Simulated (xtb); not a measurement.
H$_{2}$O$_{4}$W (SMILES [O]=[W](=[O])([OH])[OH]), singlet, from a rough starting geometry (GFN-xTB shapes and energies of metal compounds can be far from the true ones).

xtb was given this input:
```
$ xtb mol.xyz --gfn 2 --opt vtight --json

# file mol.xyz
7

W      0.48096953     0.00742188     0.05061228
O      1.54195044     0.71363041    -0.94202288
O      1.25448203    -0.77359063     1.38239600
O     -0.50205679    -1.24261685    -0.94006171
H     -0.77225911    -2.01070589    -1.53942139
O     -0.81551600     1.27525161     0.76649846
H     -1.18884276     1.96614433     1.27983824
```

**Question.** What does this run give for the HOMO-LUMO gap, total energy at the end of the optimisation?

**Answer.** 
- HOMO-LUMO gap = 4.64 eV
- total energy at the end of the optimisation = -19.787272 Ha
